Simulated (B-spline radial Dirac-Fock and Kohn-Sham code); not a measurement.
Diagram lines of Am

System: the free americium atom, [Rn] 5f8 7s1 (not the ground configuration).

The run's input, task.json:

```json
{"items": [{
  "Z": 95,
  "q": 0,
  "cfg": [[1, 0, 2], [2, 0, 2], [2, 1, 6], [3, 0, 2], [3, 1, 6], [3, 2, 10], [4, 0, 2], [4, 1, 6], [4, 2, 10], [4, 3, 14], [5, 0, 2], [5, 1, 6], [5, 2, 10], [5, 3, 8], [6, 0, 2], [6, 1, 6], [7, 0, 1]],
  "A": 243,
  "rrms": 5.9048,
  "do": ["binding"]
}]}
```

Command: `python xray_run.py task.json out`

Level of theory: relaxed Dirac-Fock hole states (ΔSCF) with Breit and QED corrections and a finite nucleus; a radial finite-basis atomic code. A line energy is the difference of two single-hole energies; the list is a selection of electric-dipole transitions between resolved j subshells. Correlation energy is missing from these numbers.

```
 line  energy (keV)  wavelength (Å)
 K-P3       124.947        0.099230
 K-P2       124.936        0.099238
 K-O3       124.737        0.099396
 K-O2       124.670        0.099450
 K-N3       123.799         0.10015
 K-N2       123.521         0.10037
 K-M3       120.262         0.10310
 K-M2       119.221         0.10400
 K-L3       106.460         0.11646
 K-L2       102.020         0.12153
L1-P3        23.790         0.52117
L1-P2        23.779         0.52140
L1-O3        23.580         0.52579
L1-O2        23.513         0.52729
L2-Q1        22.943         0.54039
L2-O4        22.827         0.54316
L1-N3        22.642         0.54758
L2-O1        22.578         0.54914
L1-N2        22.364         0.55439
L2-N4        22.063         0.56196
```

Values without a named source are computed, but for edge energies of neutral atoms, which are taken from tables.
